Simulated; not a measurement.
Candidate structures and what became of them. [Zn(NH3)4]2+. Multiplicity 1 throughout.

Start A:

```xyz
17

Zn     0.0007     0.0000    -0.5574
N      0.0007     0.0000     1.5005
H      0.9369     0.0238     1.9124
H     -0.4484    -0.8202     1.9147
H     -0.4866     0.8010     1.9104
N      2.0585     0.0000    -0.5574
H      2.4753    -0.6986     0.0632
H      2.4670     0.8903    -0.2605
H      2.4715    -0.1838    -1.4753
N     -1.0285     1.7827    -0.5574
H     -1.1263     2.1998     0.3722
H     -1.9853     1.7056    -0.9116
H     -0.5925     2.5110    -1.1283
N     -1.0301    -1.7854    -0.5574
H     -1.8112    -1.8059     0.1034
H     -0.4556    -2.5954    -0.3107
H     -1.4462    -2.0250    -1.4610
```
Charge +2, spin multiplicity 1.

Calculation: PBE0/def2-TZVP, restricted.

```csv
,start,first stationary point,final structure,point group,ΔE (kcal/mol)
A,ligands placed rigidly round Zn1: trigonal monopyramidal,minimum,"same bonds, tetrahedral",Td,0.0
B,ligands placed rigidly round Zn1: seesaw,minimum,"same bonds, tetrahedral",Td,0.0
C,ligands placed rigidly round Zn1: square planar,minimum,"same bonds, tetrahedral",Td,0.0
D,reference geometry (rough xTB geometry),minimum,"same bonds, tetrahedral",Td,0.0
E,ligands placed rigidly round Zn1: tetrahedral,minimum,"same bonds, tetrahedral",Td,0.0
F,ligands placed rigidly round Zn1: square pyramidal cap,minimum,"same bonds, tetrahedral",Td,0.0
```

ΔE is the electronic energy of the final structure above the lowest one found. Bonds are judged by distance (1.2 times the sum of covalent radii, 1.32 for bridging hydrogen, 1.5 where pieces are held stiffly; atoms across a flat four-ring of two O, N, S or halogen bridges, and doubly bridged s-block atoms, are not joined). A few starts can't show that the lowest structure is among them.
